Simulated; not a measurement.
Species: No+. Configuration: [Rn] 5f12.5 6d2 7s0.5 (fractional occupations, a model configuration).

Method: scalar-relativistic Kohn-Sham, PBEsol, spin-polarised, spherical densities, finite nucleus; open shells are filled with parallel spins first (spin-orbit coupling, left out, can overturn this in heavy ions); Fermi nuclear charge, rms radius 5.9 fm (estimated from 0.836 A^(1/3) + 0.57 fm); computed with a radial shooting solver on a logarithmic mesh with Libxc functionals.

Energy parts (hartree):
part                       energy
total                 -36532.5115
kinetic                45139.3505
electron-nucleus      -94462.7117
Hartree                13353.5220
exchange-correlation    -562.6723

Orbitals (lengths in bohr, moments of r in powers of bohr; r(max) is where P^2 peaks):
| orbital | occ. | eigenvalue (hartree) | <r^2> | r(max) |
|---|---|---|---|---|
| 1s up | 1 | -5508.966 | 0.0001928 | 0.006636 |
| 1s down | 1 | -5508.966 | 0.0001928 | 0.006636 |
| 2s up | 1 | -1073.788 | 0.002839 | 0.04085 |
| 2s down | 1 | -1073.787 | 0.002839 | 0.04085 |
| 2p up | 3 | -855.1017 | 0.002707 | 0.03613 |
| 2p down | 3 | -855.1003 | 0.002707 | 0.03613 |
| 3s up | 1 | -280.0557 | 0.01825 | 0.1166 |
| 3s down | 1 | -280.0467 | 0.01825 | 0.1166 |
| 3p up | 3 | -220.7314 | 0.02052 | 0.1221 |
| 3p down | 3 | -220.7217 | 0.02052 | 0.1221 |
| 3d up | 5 | -177.2543 | 0.01727 | 0.1004 |
| 3d down | 5 | -177.2461 | 0.01727 | 0.1004 |
| 4s up | 1 | -75.74009 | 0.08246 | 0.2585 |
| 4s down | 1 | -75.73343 | 0.08246 | 0.2585 |
| 4p up | 3 | -56.44721 | 0.09945 | 0.2816 |
| 4p down | 3 | -56.44136 | 0.09944 | 0.2816 |
| 4d up | 5 | -39.88196 | 0.1074 | 0.2840 |
| 4d down | 5 | -39.87535 | 0.1074 | 0.2840 |
| 4f up | 7 | -23.34405 | 0.1006 | 0.2420 |
| 4f down | 7 | -23.33461 | 0.1005 | 0.2420 |
| 5s up | 1 | -17.93505 | 0.3325 | 0.5235 |
| 5s down | 1 | -17.90779 | 0.3322 | 0.5234 |
| 5p up | 3 | -11.69838 | 0.4322 | 0.5882 |
| 5p down | 3 | -11.66533 | 0.4319 | 0.5880 |
| 5d up | 5 | -5.96085 | 0.5784 | 0.6539 |
| 5d down | 5 | -5.92402 | 0.5779 | 0.6536 |
| 6s up | 1 | -2.83148 | 1.585 | 1.089 |
| 6s down | 1 | -2.79075 | 1.580 | 1.089 |
| 6p up | 3 | -1.38037 | 2.607 | 1.331 |
| 6p down | 3 | -1.33260 | 2.575 | 1.329 |
| 5f up | 7 | -0.74007 | 1.228 | 0.7784 |
| 5f down | 5.5 | -0.69855 | 1.214 | 0.7777 |
| 7s up | 0.5 | -0.42466 | 11.34 | 2.788 |
| 7s down | 0 | -0.35653 | 11.61 | 2.808 |
| 6d up | 2 | -0.30819 | 8.187 | 2.020 |
| 6d down | 0 | -0.24353 | 8.266 | 1.984 |

The highest occupied level is 6d up at -8.386 eV. The configuration is held as typed, so some empty levels lie below it. The electron density at the nucleus is 1.634e+07 e/bohr^3 (large components only). Spin moment in Bohr magnetons: 4. The density falls to 0.001 e/bohr^3 at r = 4.40 bohr. Summed over all electrons, <r^2> = 68.67 bohr^2, which gives a Langevin (diamagnetic) susceptibility term of -54.4 x 10^-6 cm^3/mol.

Cost: the calculation behind this needed 0.41 s (wall time) on one thread (processor not recorded).
